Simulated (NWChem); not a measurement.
Species: InH₄SCl; SMILES of its parts S.[InH2][Cl]

```xyz
7

In     0.7788     0.2652    -0.0476
H      1.6609     0.1739    -1.5160
H      1.2068     0.2003     1.6151
Cl    -1.3716     1.3246    -0.3654
S     -0.7066    -2.1705    -0.2269
H     -1.0177    -2.1948     1.0881
H     -1.6781    -1.2605    -0.5028
```
Atoms are numbered in this order, from 1.

Level: PBE0/def2-SVP with def2 effective core potentials on In (NWChem), optimised geometry, unscaled harmonic frequencies. def2 effective core potentials on In; no spin-orbit coupling.

**Question.** List the harmonic frequencies with IR intensities, and the thermochemistry.

**Answer.** 
```tsv
frequency (cm⁻¹)	IR intensity (km/mol)
97	13.6
147	18.8
151	12.1
272	9.8
325	54.1
406	29.1
430	72.8
460	4.2
567	201.3
599	151.0
1186	0.2
1828	106.4
1842	212.5
2637	48.7
2727	8.8
```

```
Property                                                                            Value
-----------------------------------------------------------------------  ----------------
zero-point energy                                                           19.5 kcal/mol
thermal correction to the enthalpy at 298.15 K (with zero-point energy)     24.5 kcal/mol
heat capacity Cv                                                         21.7 cal/(mol K)
entropy at 298.15 K and 1 atm (symmetry number 1)                        84.9 cal/(mol K)
```

Rigid rotor and harmonic oscillator; modes under 100 cm⁻¹ make the entropy uncertain.
